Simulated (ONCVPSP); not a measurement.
# u(r) = r·R(r): atom against pseudo-atom (francium)

Columns: radius, all-electron u(r) and pseudo u(r) of the 6p shell (level -12.21 eV) of francium in the configuration [Xe] 4f14 5d10 6s2 6p6 7s1; PBE, scalar-relativistic, ONCV scheme, ONCVPSP 4.0.1.

```json
{"r (bohr)": "0.152", "all-electron": "-0.1151", "pseudo": "0.0094"}
{"r (bohr)": "0.305", "all-electron": "0.2501", "pseudo": "0.0380"}
{"r (bohr)": "0.458", "all-electron": "-0.0823", "pseudo": "0.0856"}
{"r (bohr)": "0.610", "all-electron": "-0.3613", "pseudo": "0.1502"}
{"r (bohr)": "0.762", "all-electron": "-0.3510", "pseudo": "0.2282"}
{"r (bohr)": "0.915", "all-electron": "-0.1539", "pseudo": "0.3149"}
{"r (bohr)": "1.068", "all-electron": "0.1010", "pseudo": "0.4041"}
{"r (bohr)": "1.220", "all-electron": "0.3354", "pseudo": "0.4902"}
{"r (bohr)": "1.372", "all-electron": "0.5201", "pseudo": "0.5702"}
{"r (bohr)": "1.525", "all-electron": "0.6500", "pseudo": "0.6408"}
{"r (bohr)": "1.678", "all-electron": "0.7292", "pseudo": "0.6972"}
{"r (bohr)": "1.830", "all-electron": "0.7666", "pseudo": "0.7347"}
{"r (bohr)": "1.982", "all-electron": "0.7724", "pseudo": "0.7505"}
{"r (bohr)": "2.135", "all-electron": "0.7552", "pseudo": "0.7439"}
{"r (bohr)": "2.288", "all-electron": "0.7220", "pseudo": "0.7178"}
{"r (bohr)": "2.440", "all-electron": "0.6790", "pseudo": "0.6780"}
{"r (bohr)": "2.592", "all-electron": "0.6304", "pseudo": "0.6302"}
{"r (bohr)": "2.745", "all-electron": "0.5789", "pseudo": "0.5789"}
{"r (bohr)": "2.898", "all-electron": "0.5273", "pseudo": "0.5273"}
{"r (bohr)": "3.050", "all-electron": "0.4774", "pseudo": "0.4774"}
{"r (bohr)": "3.202", "all-electron": "0.4299", "pseudo": "0.4299"}
{"r (bohr)": "3.355", "all-electron": "0.3852", "pseudo": "0.3852"}
{"r (bohr)": "3.508", "all-electron": "0.3438", "pseudo": "0.3438"}
{"r (bohr)": "3.660", "all-electron": "0.3063", "pseudo": "0.3063"}
{"r (bohr)": "3.812", "all-electron": "0.2721", "pseudo": "0.2721"}
{"r (bohr)": "3.965", "all-electron": "0.2411", "pseudo": "0.2411"}
```

(1) How many radial nodes do the two functions have?

(2) At about which radius was the pseudo-wave matched?

(3) Where does each function peak?

(4) Is the pseudo-wave norm-conserving?

Answers

(1) The all-electron 6p function has n − l − 1 = 4 (the table is too coarse to show those close to the nucleus); the pseudo-wave has 0, since the states of the same l below it are removed with the core.

(2) 2.95 bohr. The columns agree to 0.0005 from 2.59 bohr on; several derivatives are matched, so the curves merge somewhat inside the radius.

(3) Outermost all-electron maximum near 1.98 bohr, pseudo maximum near 1.98 bohr (to the table’s step).

(4) Yes: the ONCV scheme keeps the norm inside the radius equal to the all-electron one, which fixes the energy derivative of the logarithmic derivative at the level.

Time and hardware: the ONCVPSP run behind this took 5 s on one thread (processor not recorded).
